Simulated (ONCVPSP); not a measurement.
Pr (Z = 59): ONCV pseudisation with PW91, scalar-relativistic reference atom.

| Property | Result |
| --- | --- |
| Element | praseodymium |
| Generator | ONCVPSP 4.0.1 |
| Type | optimised norm-conserving Vanderbilt (ONCV) |
| Functional | PW91 |
| Relativity | scalar-relativistic |
| Frozen core | [Kr] 4d10 |
| Valence charge | 13 |
| Reference configuration | 4f2 5s2 5p6 5d1 6s2 |
| Partial waves | 5s+6s: rc 2.00 bohr, ncon 4, nbas 7, qcut 5.9 1/bohr, 3 projectors, debl 2.3 Ha; 5p: rc 2.70 bohr, ncon 5, nbas 8, qcut 4.1 1/bohr, 3 projectors, debl 3.7 Ha; 5d: rc 2.35 bohr, ncon 3, nbas 6, qcut 4.8 1/bohr, 2 projectors, debl 2.7 Ha; 4f: rc 1.15 bohr, ncon 3, nbas 7, qcut 14.1 1/bohr, 1 projector |
| Local potential | polynomial inside 0.80 bohr (lpopt 5, dvloc0 3 Ha) |
| Core correction | Teter function, fcfact 2, rcfact 1.45 |

All-electron outer shells of the reference configuration (PW91, scalar-relativistic, ld1.x):

| shell | level (eV) | outermost node (bohr) | outermost maximum (bohr) |
| --- | --- | --- | --- |
| 4d | -116.92 | 0.30 | 0.64 |
| 5s | -42.22 | 0.73 | 1.33 |
| 5p | -24.01 | 0.79 | 1.51 |
| 4f | -6.28 | – | 0.68 |
| 6s | -3.85 | 1.77 | 3.66 |
| 5d | -3.04 | 0.90 | 2.11 |

(1) Estimate the cutoffs (Ha) at which the residual kinetic energy of the hardest occupied pseudo-wave falls to 1 and 0.1 mHa per electron.

(2) Does the potential have ghost states?

(3) Which valence shell sets the plane-wave cutoff?

Answers

(1) 84 Ha and 92 Ha.

(2) Ghosts flagged at negative energy: s at -477.1 eV; GHOST(+) flagged for p at 40.7 eV, d at 95.1 eV, s at 311.4 eV. A true bound ghost makes a file unfit for plane-wave use.

(3) 4f: 84 Ha for 1 mHa per electron, against 13 Ha for 5s.

Its largest configuration-test error is -104 meV (4f3 5s2 5p6 5d0 6s0). 3 of 4 tests not solved or not reliable. Not counted: 4f3 5s2 5p6 5d0 6s2 (all-electron energy unsafe for a near-neutral lanthanide with less than one 5d electron, printed error -118 meV).

The ONCVPSP run behind this took 6.4 s on one thread (processor not recorded).
